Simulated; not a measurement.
Input:

Input:
```yaml
crystal:
  periodic: [false, false, false]
  atoms:
    - {symbol: Sn, position_ang: [0.00762370, -0.00683459, 1.09811747]}
    - {symbol: Br, position_ang: [0.97856719, 1.68120319, -0.54025535]}
    - {symbol: Br, position_ang: [-1.00134352, -1.69060671, -0.52173835]}
basis:
  gaussian:
    orbitals: def2-TZVP
hamiltonian:
  xc: b3lyp
  dispersion: d3bj
relax: {f_tol: 0.002, max_steps: 150}
```

Question: Which total energy does the run end on?

Answer: -5362.87580 Eh (B3LYP-D3(BJ)/def2-TZVP). The basis has 146 functions. The run takes around 30 core-seconds (rough).
